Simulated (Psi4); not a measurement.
Psi4 was given this input:
```
memory 2 GB

molecule mol {
0 1
  C     0.003052    0.002625    0.669260
  C    -0.003052   -0.002625   -0.669260
  Cl    0.002984    1.458141    1.570610
  Cl    0.011395   -1.445778    1.581959
  Cl   -0.002984   -1.458141   -1.570610
  Cl   -0.011395    1.445778   -1.581959
}

set basis 6-31g*
set reference rks

energy('tpss')
print_variables()
```

**Question.** Give the dipole moment at the level Psi4 with TPSS/6-31G*.

**Answer.** 0.00 D

**Question.** What is the computed number of basis functions (TPSS/6-31G*)?

**Answer.** 106
